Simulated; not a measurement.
The molybdenum ion Mo19+, 23 electrons, occupied as [Ar] 3d5. Method: Dirac Kohn-Sham, Wu-Cohen GGA, spin-unpolarised, spherical densities, point nucleus; open shells are shared between the two j in proportion to 2j + 1; computed with a radial shooting solver on a logarithmic mesh with Libxc functionals.

Unscreened Slater integrals over Kohn-Sham orbitals (cm^-1). Large and small components are both included. Empty in this configuration: 4s1/2.

| integral | value |
|---|---|
| F0(3d5/2,3d5/2) | 539610 |
| F2(3d5/2,3d5/2) | 273280 |
| F4(3d5/2,3d5/2) | 175400 |
| F0(3d5/2,3d3/2) | 541480 |
| F2(3d5/2,3d3/2) | 273930 |
| G2(3d5/2,3d3/2) | 272720 |
| G4(3d5/2,3d3/2) | 175020 |
| F0(3d5/2,3p3/2) | 508930 |
| F2(3d5/2,3p3/2) | 246670 |
| G1(3d5/2,3p3/2) | 276060 |
| G3(3d5/2,3p3/2) | 180170 |
| F0(3d5/2,3p1/2) | 515110 |
| G3(3d5/2,3p1/2) | 184580 |
| F0(3d5/2,4s1/2) | 295720 |
| G2(3d5/2,4s1/2) | 28204 |
| F0(3d3/2,3d3/2) | 543390 |
| F2(3d3/2,3d3/2) | 274610 |
| F0(3d3/2,3p3/2) | 510440 |
| F2(3d3/2,3p3/2) | 246610 |
| G1(3d3/2,3p3/2) | 274970 |
| G3(3d3/2,3p3/2) | 179460 |
| F0(3d3/2,3p1/2) | 516690 |
| G1(3d3/2,3p1/2) | 284360 |
| F0(3d3/2,4s1/2) | 296070 |
| G2(3d3/2,4s1/2) | 28083 |
| F0(3p3/2,3p3/2) | 490530 |
| F2(3p3/2,3p3/2) | 247640 |
| F0(3p3/2,3p1/2) | 495730 |
| G2(3p3/2,3p1/2) | 249160 |
| F0(3p3/2,4s1/2) | 291410 |
| G1(3p3/2,4s1/2) | 29151 |
| F0(3p1/2,3p1/2) | 501150 |
| F0(3p1/2,4s1/2) | 292550 |
| G1(3p1/2,4s1/2) | 29248 |
| F0(4s1/2,4s1/2) | 235640 |

Timing: the calculation behind this needed 0.12 s of wall time on one thread (processor not recorded).
